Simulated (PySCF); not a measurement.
A series of related compounds: Cu(SMe2)Br (C[S](C)->[Cu][Br], C2H6BrCuS); Cu(SMe2)(SeMe) (C[Se][Cu]<-[S](C)C, C3H9CuSSe); Cu(SMe2)(OMe) (SMILES C[O][Cu]<-[S](C)C); SMILES C[S](C)->[Cu][SiH3], C2H9CuSSi; Cu(SMe2)Cl (C[S](C)->[Cu][Cl], C2H6ClCuS); SMILES C[S](C)->[Cu][OH], C2H7CuOS; Cu(SMe2)(SMe), C3H9CuS2; `C[S](C)->[Cu][C]#N`, C3H6CuNS; SMILES [CH3][Cu]<-[S](C)C, C3H9CuS.

No solvent model, non-relativistic, a single conformation, averaged over atoms made equivalent by symmetry, fast rotation or ring inversion. PBE0-D3(BJ)/def2-SVP structure; shieldings: GIAO B3LYP/pcSseg-1 (pcSseg-2 on Cu); PySCF 2.14.

Task: How does the 63Cu shielding change along the series?

Result: 
| compound | change | σ (ppm) | HOMO–LUMO gap (eV) |
| --- | --- | --- | --- |
| Cu(SMe2)Br | anion: Cl to Br | 1164 | 5.44 |
| Cu(SMe2)(SeMe) | anion: Cl to SeMe | 1173 | 4.21 |
| Cu(SMe2)(OMe) | anion: Cl to OMe | 907 | 4.67 |
| Cu(SMe2)(SiH3) | anion: Cl to SiH3 | 1397 | 5.31 |
| Cu(SMe2)Cl | base | 1100 | 5.75 |
| Cu(SMe2)(OH) | anion: Cl to OH | 762 | 5.13 |
| Cu(SMe2)(SMe) | anion: Cl to SMe | 1130 | 4.38 |
| Cu(SMe2)(CN) | anion: Cl to CN | 1226 | 6.17 |
| Cu(SMe2)Me | anion: Cl to Me | 1054 | 5.19 |

Relativistic effects, spin–orbit coupling among them, are left out; they matter for Br and for the light atoms bonded to it.

Run times: 9 timed runs behind this (B3LYP/pcSseg-1 Cu:pcSseg-2 NMR shielding; inputs of 11 to 15 atoms) took 16 to 54 s of wall time each (median 34 s), on one thread of various Arm Neoverse and Intel Xeon processors. The hosts were shared, so the times are rough.
